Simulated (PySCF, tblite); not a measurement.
Isomers of C8H14N2. Level: GFN2-xTB in tblite, geometry and Hessian alike; calculated harmonic values, unscaled, isolated species. The method is semi-empirical: single wavenumbers can be off by several per cent or more. One conformer each.

Electronic energies: PBE0/pcSseg-1 single points on the GFN2-xTB geometries (PySCF, gas phase).

| SMILES | electronic energy, lowest = 0 (kcal/mol) |
| --- | --- |
| C=C[C@@H]1CNN=C1C(C)C | 32.4 |
| Cc1cnn(C)c1C(C)C | 0.0 |
| C=CCN1CCCN1C=C | 53.3 |
| C#CCN(C)/N=C(\C)CC | 78.4 |
| C=CCN(/N=C\C)C1CC1 | 68.1 |
| CCC1=NN(C2CC2)CC1 | 34.3 |
| CC[C@@H]1C=NN(C2CC2)C1 | 40.3 |

Problem. How do GFN2-xTB zero-point energies change the relative energies?

Solution. 
```csv
SMILES,ZPE (kcal/mol),of it from modes above 1550 cm⁻¹,electronic (kcal/mol),"with ZPE, lowest = 0 (kcal/mol)",lowest mode (cm⁻¹),rings
Cc1cnn(C)c1C(C)C,130.4,62.9,0.0,0.0,43,1
C=C[C@@H]1CNN=C1C(C)C,129.7,65.8,32.4,31.7,13,1
CCC1=NN(C2CC2)CC1,130.3,62.7,34.3,34.2,35,2
CC[C@@H]1C=NN(C2CC2)C1,130.6,63.0,40.3,40.5,41,2
C=CCN1CCCN1C=C,129.1,65.3,53.3,52.1,46,1
C=CCN(/N=C\C)C1CC1,128.2,65.9,68.1,65.9,31,1
C#CCN(C)/N=C(\C)CC,127.5,66.3,78.4,75.4,40,0
```

The zero-point energies span 3.1 kcal/mol, from `C#CCN(C)/N=C(\C)CC` to `CC[C@@H]1C=NN(C2CC2)C1`. The order is unchanged.

Problem. And how do the electronic energies of GFN2-xTB itself compare?

Solution. `Cc1cnn(C)c1C(C)C` 0.0; `C=C[C@@H]1CNN=C1C(C)C` 37.9; `CCC1=NN(C2CC2)CC1` 29.1; `CC[C@@H]1C=NN(C2CC2)C1` 32.2; `C=CCN1CCCN1C=C` 50.5; `C=CCN(/N=C\C)C1CC1` 64.7; `C#CCN(C)/N=C(\C)CC` 69.6 kcal/mol, lowest = 0. Against the energies above, taken from the same isomer `Cc1cnn(C)c1C(C)C`, the largest difference is 8.8 kcal/mol.

Problem. What do entropy and thermal enthalpy add at 298.15 K and 1 bar (rigid rotor, harmonic oscillator, one conformer each)?

Solution. 
```
                SMILES  point group  symmetry number  S (cal/(mol K))  H − H(0) (kcal/mol)  ZPE + H − H(0) − TS (kcal/mol)
      Cc1cnn(C)c1C(C)C           C1                1            103.2                 7.73                           107.3
     CCC1=NN(C2CC2)CC1           C1                1            102.8                 7.22                           106.9
CC[C@@H]1C=NN(C2CC2)C1           C1                1            100.8                 7.06                           107.6
        C=CCN1CCCN1C=C           C1                1            103.0                 7.39                           105.8
    C=CCN(/N=C\C)C1CC1           C1                1            107.6                 7.90                           104.0
    C#CCN(C)/N=C(\C)CC           C1                1            109.9                 8.50                           103.2
```

Not tabulated: `C=C[C@@H]1CNN=C1C(C)C` (lowest mode only 13 cm⁻¹).

Wall-clock times with 24 atoms in the input, where recorded: PBE0/pcSseg-1 NMR shielding in PySCF (7 runs), 40 s to 2.7 min each. They ran on one thread of various Arm Neoverse and Intel Xeon processors (where recorded). Each time covers all that its run computed. Some hosts were shared, so the times are rough.
